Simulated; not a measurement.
Results of a calculation; reference values are marked as such.
Valence configurations of Ts I (all share [Rn]). Code: a radial shooting solver on a logarithmic mesh with Libxc functionals. Model: Dirac Kohn-Sham, LDA (Slater exchange, Perdew-Wang correlation), spin-unpolarised, spherical densities, finite nucleus; open shells fill j = l - 1/2 first; Fermi nuclear charge, rms radius 6.13 fm (estimated from 0.836 A^(1/3) + 0.57 fm). Energies are relative to 5f14 6d10 7s2 7p5; eigenvalues in eV.

valence               E (eV)  e(5f5/2)  e(5f7/2)  e(6d3/2)  e(6d5/2)  e(7p1/2)
5f14 6d10 7s2 7p5      0.000   -141.93   -132.77   -33.714   -27.436   -12.367
5f14 6d10 7s1 7p6     19.418   -144.62   -135.46   -36.096   -29.736   -13.817
5f14 6d9.5 7s2 7p5.5  11.674   -144.43   -135.26   -35.645   -29.258   -13.316
5f13 6d10 7s2 7p6     133.87   -154.83   -145.48   -39.287   -32.483   -14.478
5f14 6d9 7s2 7p6      24.026   -146.92   -137.75   -37.549   -31.053   -14.243

A standard periodic table (an extrapolation for this element) lists [Rn] 5f14 6d10 7s2 7p5 as the ground configuration; this level of theory agrees among the configurations tried. The energies are those of spherical spin-averaged densities, not of single terms.

Time and hardware: 5 timed runs behind this needed 0.23 s of wall time each, on one thread (processor not recorded).
